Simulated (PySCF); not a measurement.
C4H9, SMILES [CH2]C(C)C, multiplicity 2.

Coordinates come from a B3LYP-D3(BJ)/def2-SVP optimisation. The geometry has at least one imaginary mode, so it is a saddle point at that level. The isomer is the one that the SMILES or the coordinates give; other isomers of the formula were not compared.

Two levels are set side by side: PBE/def2-TZVP (PySCF) and ωB97X/def2-TZVP (PySCF). Same geometry, gas phase. Differences are taken from unrounded values.

```
quantity                     ωB97X
---------------------------  -----
α-spin orbital gap (eV)      11.51
β-spin orbital gap (eV)      12.27
dipole moment (D)             0.25
mean polarisability (bohr³)   50.0
```

Problem. What does PBE give, and how far is it from ωB97X? (An estimate is asked for; the answer gives what the named calculation found.)

Solution. 
```tsv
quantity	PBE	PBE minus ωB97X
α-spin orbital gap (eV)	5.06	-6.45
β-spin orbital gap (eV)	5.32	-6.95
dipole moment (D)	0.30	0.05
mean polarisability (bohr³)	52.6	2.6
```

PBE's more diffuse valence density responds more strongly to a field. Differences between two approximate levels are no errors against the true value.

Rough cost on one machine, each run with all the roots and properties that it gave: ωB97X against PBE within a factor of 2.
